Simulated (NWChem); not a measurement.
```tsv
	SMILES	formula	geometry optimised at
A	N[Si]N	SiN2H4, singlet	PBE0/def2-SVP
B	[NH2][Pb][NH2]	PbN2H4, singlet	PBE0/def2-SVP
C	II	I2	PBE0/def2-SVP
D	FS(F)=O	SOF2	PBE0/def2-SVP
```

Task: Rank by vertical ionisation energy (ΔSCF), lowest first, as NWChem gives it at CAM-B3LYP/def2-SVP; def2 core potentials past Kr. Flexible species stand in one conformer each, which need not be the lowest.

Result: B (8.05 eV), A (8.67 eV), C (9.69 eV), D (12.52 eV)
